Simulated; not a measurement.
MnN tetracyanoporphyrin (C₂₄H₈MnN₉). Total charge 0; singlet. Geometry r2SCAN-D4/def2-SVP, basis def2-SVP.

```
run  HOMO (eV)  LUMO (eV)
  A      -7.19      -4.13
  B      -5.48      -4.46
  C      -7.06      -4.06
  D      -6.13      -4.57
  E      -6.74      -4.37
```

HSE06 is defined as in plane-wave codes, on full-range PBE exchange. Single mean-field runs in def2-SVP are fitted with def2-universal-jkfit.

**Question.** The runs used HSE06, PBE, PBE0, r2SCAN, r2SCAN0. Estimate which is which.

**Answer.** A r2SCAN0 (25 % exact exchange); B PBE (0 % exact exchange); C PBE0 (25 % exact exchange); D r2SCAN (0 % exact exchange); E HSE06 (range-separated). Exact exchange lowers occupied and raises empty levels; among semilocal functionals meta-GGAs tend to open the gap a little, and such runs are hard to tell apart. The gap grows from 1.01 eV (PBE) to 3.06 eV (r2SCAN0). The restricted singlet is unstable towards broken spin symmetry in Hartree–Fock (as tested in another run); at r2SCAN0-D4/def2-SVP, PBE-D4/def2-SVP, PBE0-D4/def2-SVP, r2SCAN-D4/def2-SVP and others this wasn't settled.

Time and hardware: 5 timed runs behind this (inputs of 42 atoms) took 3.9 to 6.5 s of wall time each (median 4.9 s), on one NVIDIA H100 GPU, with 2 threads of AMD EPYC 7R13. The hosts and some GPUs were shared with other jobs. The program was a development build.
